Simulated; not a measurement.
Reading a saddle point

A first-order saddle point of Si$_{2}$NH$_{9}$O, singlet, PBE0-D4/def2-TZVP, with one imaginary mode of 745i cm⁻¹:

```
13
angstrom
Si 0.0148 -0.7894 -0.0600
O -1.3584 0.1005 0.8434
H -0.7442 -1.2356 -1.2469
H 1.4635 -0.5932 -0.3536
N 0.1755 -1.9292 1.2275
H -0.9604 0.9493 0.2756
Si 0.3275 1.7742 -1.0742
H -1.1584 0.1946 1.7868
H -0.6063 -2.4356 1.6113
H 1.0218 -2.4720 1.2765
H 1.5803 2.3224 -0.4649
H 0.7412 1.1439 -2.3672
H -0.4973 2.9700 -1.4541
```

Computed with an electronic-structure code (basis: def2-TZVPP and def2-QZVPP); correlated methods freeze the cores. Extrapolation: Hartree–Fock as exp(−7.88 √X), correlation as X^−2.97.

(1) Which contacts change along the imaginary mode, and what lies on either side? (A judgement: the text doesn't fix the answer.)

(2) Which side is lower, and how far does the saddle lie above each? (An estimate is asked for; the value comes from the calculation.)

No T1 diagnostic of these runs exceeds 0.013.

Results:

(1) Computed: The step is SiNH₅O ([NH2][SiH2][OH]) + SiH₄ → Si₂NH₇ ([NH2][SiH2][SiH3]) + H₂O, with the molecules in contact on both sides. Shortening one way: Si1–Si7, O2–H6; lengthening the same way: Si1–O2, H6–Si7.
| pair | one side (Å) | saddle (Å) | other side (Å) |
| --- | --- | --- | --- |
| Si1–Si7 | 4.00 | 2.77 | 2.35 |
| O2–H6 | 3.29 | 1.10 | 0.96 |
| Si1–O2 | 1.65 | 1.87 | 3.47 |
| H6–Si7 | 1.48 | 2.04 | 3.68 |

(2) Computed: The side with Si1–O2, H6–Si7 short is lower by 94.2 kJ/mol; the saddle lies 266.8 kJ/mol above it and 172.6 kJ/mol above the other (CCSD(T) at an estimated basis limit (MP2 extrapolated from triple and quadruple zeta, plus CCSD(T) − MP2 in triple zeta); electronic energies).

Labels in which every atom is bracketed show which atoms are joined, not bond orders.

For scale, one of the runs: CCSD(T)/def2-TZVPP, 272 basis functions, launched by `dft run in.yaml --threads 8 --pin off --events-out ev --progress --plain --max-ram 19148MiB`. Time: 65 s of wall clock on 8 CPU threads of an Intel Xeon Platinum 8259CL; the host was shared. Peak host memory: 6.9 GiB.
